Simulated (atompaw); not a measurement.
# Building the PAW (atompaw) potential for neptunium (PBE, scalar-relativistic).

atompaw 4.2.0.5 was run on this input:

```
Np 93
GGA-PBE scalarrelativistic loggrid 2001 logderivrange -6 5 276
7 7 6 5 0 0
7 1 0
6 2 1
5 3 4
0 0 0
c
c
c
c
c
v
v
c
c
c
c
v
v
c
c
c
v
c
v
3
3.00 2.35 2.40 2.65
n
n
y
0.2
n
y
0.55
n
modrrkj vanderbiltortho sinc
bessel
1.60
3.00
2.25
3.00
3.00
3.00
1.55
3.00
PWSCFOUT
UPFDX 0.0125d0 UPFXMIN -7.d0 UPFZMESH 93.d0
END
```

Command:

```bash
atompaw < Np.input > Np.log
```

Resulting log (summary file):

```
[... start of the log left out ...]
         rc =    3.0198416647926356
        irc =         1529
   rc_shape =    2.3520142229484464
    rc_vloc =    2.4015151247565392
    rc_core =    2.6650916789977268
   Vloc: truncated form - Vps(r)=A.sin(qr)/r for r<rc
   Projector type: modified RKKJ projectors + Vanderbilt ortho.
   Sinc^2 compensation charge shape zeroed at   2.3520E+00

 Number of basis functions     8
 No.   n  nodes  l      Energy         Cp coeff         Occ
  1    6    5    0   -0.3671706E+01  0.4045094E+00  0.2000000E+01
  2    7    6    0   -0.3163610E+00 -0.1768423E+02  0.2000000E+01
  3    6    4    1   -0.1763417E+01 -0.1760199E+01  0.6000000E+01
  4    7    5    1   -0.8356177E-01 -0.1056593E+03  0.0000000E+00
  5    6    3    2   -0.1663388E+00  0.2040163E+02  0.1000000E+01
  6  999    4    2    0.2000000E+00  0.8639530E-01  0.0000000E+00
  7    5    1    3   -0.3139684E+00  0.9370506E+00  0.4000000E+01
  8  999    2    3    0.5500000E+00  0.1096066E+02  0.0000000E+00

 Eigenvalues of overlap operator (in the basis of projectors):
    1       -1.80482247E-02
    2        6.04970601E-01
    3        6.90233422E-01
    4        8.16604805E-01
    5        2.31544102E+00
    6        1.14509966E+01
    7        2.01838789E+02
    8        3.55863731E+04

The overlap operator has at least one negative eigenvalue!
It might be not positive definite...
Program is stopping.
This probably means that your projectors are too similar
or that your PAW basis is incomplete.
Advice: try to change your input parameters (f.i. : reference energies).
```

The run stopped because the overlap operator built from these waves and projectors is not positive definite.

The run took about 9.5 s on one core of a shared server CPU.
